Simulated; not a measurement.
Method: frozen-core SC-NEVPT2@CASSCF(6e,6o)/aug-cc-pVTZ // B3LYP-D3(BJ)/def2-TZVPD.

Input:
```yaml
crystal:
  periodic: [false, false, false]
  atoms:
    - { symbol: C, position_ang: [2.659758, -0.351997, -0.02446] }
    - { symbol: C, position_ang: [1.327853, -0.13045, -0.040106] }
    - { symbol: Al, position_ang: [-0.023259, -0.264859, 1.384378] }
    - { symbol: Si, position_ang: [-2.360465, 0.26782, 0.810873] }
    - { symbol: H, position_ang: [3.178987, -0.660957, 0.880678] }
    - { symbol: H, position_ang: [3.291127, -0.237261, -0.905119] }
    - { symbol: H, position_ang: [0.93042, 0.176021, -1.015494] }
    - { symbol: H, position_ang: [-2.693357, 1.670072, 0.357172] }
    - { symbol: H, position_ang: [-3.043304, -0.553665, -0.257479] }
    - { symbol: H, position_ang: [-3.26775, 0.08528, 1.994517] }
basis:
  gaussian: { orbitals: aug-cc-pVTZ }
correlation:
  method: sc_nevpt2
  active_space: { window: { electrons: 6, orbitals: 6 } }
total_charge: -1
magnetization:
  spin_polarized: false
  initial_magnetization: 2
```

Output:

```
Functional definition: HF
1869 factors; integrals over basis functions are off by at most 1.1e-3 eV
mean field evaluation 1: about -16597.0351 eV, gradient 2.5e1 eV
mean field evaluation 2: about -16597.0419 eV, gradient 2.5e1 eV
mean field evaluation 4: about -16600.3725 eV, gradient 7.7e0 eV
mean field evaluation 8: about -16600.3722 eV, gradient 7.7e0 eV
mean field evaluation 16: about -16601.0027 eV, gradient 1.9e-6 eV
mean field evaluation 32: about -16599.2136 eV, gradient 2.7e0 eV
mean field -16601.00267316 eV, -610.0755956748 hartree, gradient 1.9e-6 eV, S^2 2.000000; 4 other end points of the search recorded, 0 dependent functions left out
reference -16601.00267316 eV, -610.0755956748 hartree; 24, 22 occupied and 306, 308 virtual orbitals, 1869 factors
state -16602.40444664 eV, -610.1271099002 hartree
state -16602.40444664 eV, -610.1271099002 hartree; corrected -16615.12805651 eV, -610.5946939385 hartree
Total energy: -16615.12805651 eV, -610.5946939385 hartree
```
